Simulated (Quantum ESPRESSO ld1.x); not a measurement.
Input (ld1.x (Quantum ESPRESSO 7.5)):

```
 &input
    zed=90.0,
    iswitch=1,
    rel=1,
    lsd=1,
    dft='PZ',
    config='[Rn] 6d2 7s2',
    dx=0.01,
    rmax=200,
    verbosity='high',
    prefix='ld1',
    max_out_wfc=37,
    file_charge='ld1.rho',
 /
```

Command: `OMP_NUM_THREADS=1 ld1.x < ld1.in > ld1.out`

Output:

```
     Program LD1 v.7.5 starts

     --------------------------- All-electron run ----------------------------

     scalar relativistic calculation

     atomic number is 90.00
     dft =PZ   lsd =1 sic =0 latt =0  beta=0.20 tr2=1.0E-14
     Exchange-correlation= PZ
                           (   1   1   0   0   0   0   0)
     mesh =1781 r(mesh) = 200.37494 a.u. xmin = -8.00 dx = 0.01000
     1 Ry =  13.60569312 eV, c = 137.03599908

     n l     nl                  e(Ry)          e(Ha)          e(eV)
     1 0     1S 1( 1.00)   -8083.480863909   -4041.740431955-109981.3599999
     2 0     2S 1( 1.00)   -1499.035815365    -749.517907683 -20395.4212842
     2 1     2P 1( 3.00)   -1254.331981144    -627.165990572 -17066.0560098
     3 0     3S 1( 1.00)    -375.678042010    -187.839021005  -5111.3601526
     3 1     3P 1( 3.00)    -307.400131635    -153.700065817  -4182.3918570
     4 0     4S 1( 1.00)     -94.388422827     -47.194211413  -1284.2199153
     4 1     4P 1( 3.00)     -72.071723313     -36.035861657   -980.5857502
     3 2     3D 1( 5.00)    -246.232820246    -123.116410123  -3350.1681891
     5 0     5S 1( 1.00)     -20.823108804     -10.411554402   -283.3128283
     5 1     5P 1( 3.00)     -14.001352128      -7.000676064   -190.4981004
     4 2     4D 1( 5.00)     -48.975328900     -24.487664450   -666.3432956
     6 0     6S 1( 1.00)      -3.399541169      -1.699770584    -46.2531139
     5 2     5D 1( 5.00)      -6.682925087      -3.341462544    -90.9258279
     4 3     4F 1( 7.00)     -24.229349969     -12.114674984   -329.6571002
     6 1     6P 1( 3.00)      -1.740009778      -0.870004889    -23.6740391
     6 2     6D 1( 2.00)      -0.257125524      -0.128562762     -3.4983710
     7 0     7S 1( 1.00)      -0.353134825      -0.176567413     -4.8046441
     1 0     1S 2( 1.00)   -8083.480923830   -4041.740461915-109981.3608152
     2 0     2S 2( 1.00)   -1499.033924236    -749.516962118 -20395.3955541
     2 1     2P 2( 3.00)   -1254.330364762    -627.165182381 -17066.0340178
     3 0     3S 2( 1.00)    -375.677022968    -187.838511484  -5111.3462879
     3 1     3P 2( 3.00)    -307.399066170    -153.699533085  -4182.3773606
     4 0     4S 2( 1.00)     -94.386647778     -47.193323889  -1284.1957646
     4 1     4P 2( 3.00)     -72.069944340     -36.034972170   -980.5615461
     3 2     3D 2( 5.00)    -246.231329509    -123.115664754  -3350.1479066
     5 0     5S 2( 1.00)     -20.817626859     -10.408813429   -283.2382426
     5 1     5P 2( 3.00)     -13.995944607      -6.997972304   -190.4245273
     4 2     4D 2( 5.00)     -48.973271525     -24.486635762   -666.3153036
     6 0     6S 2( 1.00)      -3.374807488      -1.687403744    -45.9165950
     5 2     5D 2( 5.00)      -6.676894866      -3.338447433    -90.8437826
     4 3     4F 2( 7.00)     -24.227177183     -12.113588592   -329.6275380
     6 1     6P 2( 3.00)      -1.699165835      -0.849582917    -23.1183289
     6 2     6D 2( 0.00)      -0.204853215      -0.102426607     -2.7871700
     7 0     7S 2( 1.00)      -0.311349180      -0.155674590     -4.2361214

     final scf error:  2.4E-15 reached in  24 iterations

     Etot =  -52868.564686 Ry,  -26434.282343 Ha, -719313.466967 eV
     Total magnetization:    2.00 Bohr mag.

     Ekin =   61681.648741 Ry,   30840.824370 Ha,  839221.584088 eV
     Encl = -133417.209905 Ry,  -66708.604953 Ha,-1815233.615296 eV
     Eh   =   19747.439840 Ry,    9873.719920 Ha,  268677.606425 eV
     Exc  =    -880.443361 Ry,    -440.221681 Ha,  -11979.042184 eV

     normalization and overlap integrals

     s(1S/1S) =  1.000000  <r> =   0.0141  <r2> =    0.0003  r(max) =   0.0085
     s(1S/2S) = -0.051272
     s(1S/3S) = -0.022435
     s(1S/4S) = -0.011361
     s(1S/5S) = -0.005640
     s(1S/6S) = -0.002538
     s(1S/7S) = -0.000896
     s(2S/2S) =  1.000000  <r> =   0.0592  <r2> =    0.0042  r(max) =   0.0498
     s(2S/3S) = -0.014722
     s(2S/4S) = -0.007088
     s(2S/5S) = -0.003478
     s(2S/6S) = -0.001561
     s(2S/7S) = -0.000551
     s(2P/2P) =  1.000000  <r> =   0.0549  <r2> =    0.0037  r(max) =   0.0424
     s(2P/3P) = -0.011162
     s(2P/4P) = -0.005118
     s(2P/5P) = -0.002397
     s(2P/6P) = -0.000972
     s(3S/3S) =  1.000000  <r> =   0.1528  <r2> =    0.0267  r(max) =   0.1409
     s(3S/4S) = -0.005253
     s(3S/5S) = -0.002478
     s(3S/6S) = -0.001103
     s(3S/7S) = -0.000388
     s(3P/3P) =  1.000000  <r> =   0.1566  <r2> =    0.0285  r(max) =   0.1437
     s(3P/4P) = -0.004328
     s(3P/5P) = -0.001949
     s(3P/6P) = -0.000784
     s(4S/4S) =  1.000000  <r> =   0.3318  <r2> =    0.1242  r(max) =   0.3135
     s(4S/5S) = -0.001803
     s(4S/6S) = -0.000782
     s(4S/7S) = -0.000274
     s(4P/4P) =  1.000000  <r> =   0.3567  <r2> =    0.1445  r(max) =   0.3363
     s(4P/5P) = -0.001448
     s(4P/6P) = -0.000569
     s(3D/3D) =  1.000000  <r> =   0.1422  <r2> =    0.0236  r(max) =   0.1177
     s(3D/4D) = -0.003182
     s(3D/5D) = -0.001258
     s(3D/6D) = -0.000345
     s(5S/5S) =  1.000000  <r> =   0.6968  <r2> =    0.5425  r(max) =   0.6572
     s(5S/6S) = -0.000510
     s(5S/7S) = -0.000176
     s(5P/5P) =  1.000000  <r> =   0.7848  <r2> =    0.6911  r(max) =   0.7336
     s(5P/6P) = -0.000363
     s(4D/4D) =  1.000000  <r> =   0.3709  <r2> =    0.1583  r(max) =   0.3397
     s(4D/5D) = -0.001041
     s(4D/6D) = -0.000280
     s(6S/6S) =  1.000000  <r> =   1.5338  <r2> =    2.6264  r(max) =   1.4052
     s(6S/7S) = -0.000098
     s(5D/5D) =  1.000000  <r> =   0.9293  <r2> =    0.9810  r(max) =   0.8354
     s(5D/6D) = -0.000170
     s(4F/4F) =  1.000000  <r> =   0.3703  <r2> =    0.1610  r(max) =   0.2953
     s(6P/6P) =  1.000000  <r> =   1.8811  <r2> =    3.9793  r(max) =   1.6823
     s(6D/6D) =  1.000000  <r> =   3.1127  <r2> =   11.3833  r(max) =   2.4356
     s(7S/7S) =  1.000000  <r> =   3.9934  <r2> =   17.9556  r(max) =   3.4910
     s(1S/1S) =  1.000000  <r> =   0.0141  <r2> =    0.0003  r(max) =   0.0085
     s(1S/2S) = -0.051272
     s(1S/3S) = -0.022435
     s(1S/4S) = -0.011361
     s(1S/5S) = -0.005640
     s(1S/6S) = -0.002550
     s(1S/7S) = -0.000857
     s(2S/2S) =  1.000000  <r> =   0.0592  <r2> =    0.0042  r(max) =   0.0498
     s(2S/3S) = -0.014722
     s(2S/4S) = -0.007088
     s(2S/5S) = -0.003478
     s(2S/6S) = -0.001568
     s(2S/7S) = -0.000527
     s(2P/2P) =  1.000000  <r> =   0.0549  <r2> =    0.0037  r(max) =   0.0424
     s(2P/3P) = -0.011162
     s(2P/4P) = -0.005118
     s(2P/5P) = -0.002397
     s(2P/6P) = -0.000980
     s(3S/3S) =  1.000000  <r> =   0.1528  <r2> =    0.0267  r(max) =   0.1409
     s(3S/4S) = -0.005253
     s(3S/5S) = -0.002478
     s(3S/6S) = -0.001108
     s(3S/7S) = -0.000372
     s(3P/3P) =  1.000000  <r> =   0.1566  <r2> =    0.0285  r(max) =   0.1437
     s(3P/4P) = -0.004328
     s(3P/5P) = -0.001949
     s(3P/6P) = -0.000791
     s(4S/4S) =  1.000000  <r> =   0.3318  <r2> =    0.1242  r(max) =   0.3135
     s(4S/5S) = -0.001803
     s(4S/6S) = -0.000786
     s(4S/7S) = -0.000263
     s(4P/4P) =  1.000000  <r> =   0.3567  <r2> =    0.1445  r(max) =   0.3363
     s(4P/5P) = -0.001448
     s(4P/6P) = -0.000574
     s(3D/3D) =  1.000000  <r> =   0.1422  <r2> =    0.0236  r(max) =   0.1177
     s(3D/4D) = -0.003182
     s(3D/5D) = -0.001258
     s(3D/6D) = -0.000340
     s(5S/5S) =  1.000000  <r> =   0.6968  <r2> =    0.5426  r(max) =   0.6572
     s(5S/6S) = -0.000512
     s(5S/7S) = -0.000169
     s(5P/5P) =  1.000000  <r> =   0.7848  <r2> =    0.6911  r(max) =   0.7336
     s(5P/6P) = -0.000366
     s(4D/4D) =  1.000000  <r> =   0.3709  <r2> =    0.1583  r(max) =   0.3397
     s(4D/5D) = -0.001041
     s(4D/6D) = -0.000276
     s(6S/6S) =  1.000000  <r> =   1.5284  <r2> =    2.6073  r(max) =   1.4052
     s(6S/7S) = -0.000095
     s(5D/5D) =  1.000000  <r> =   0.9289  <r2> =    0.9799  r(max) =   0.8354
     s(5D/6D) = -0.000168
     s(4F/4F) =  1.000000  <r> =   0.3703  <r2> =    0.1610  r(max) =   0.2953
     s(6P/6P) =  1.000000  <r> =   1.8711  <r2> =    3.9378  r(max) =   1.6656
     s(6D/6D) =  1.000000  <r> =   3.2039  <r2> =   12.2146  r(max) =   2.4356
     s(7S/7S) =  1.000000  <r> =   4.1126  <r2> =   19.1093  r(max) =   3.5261

     ------------------------ End of All-electron run ------------------------
```

Run on one thread of a shared host, so times are rough (Intel(R) Xeon(R) Processor @ 2.60GHz): 0.94 s of CPU time, 0.99 s wall, 24 iterations on 1781 mesh points.
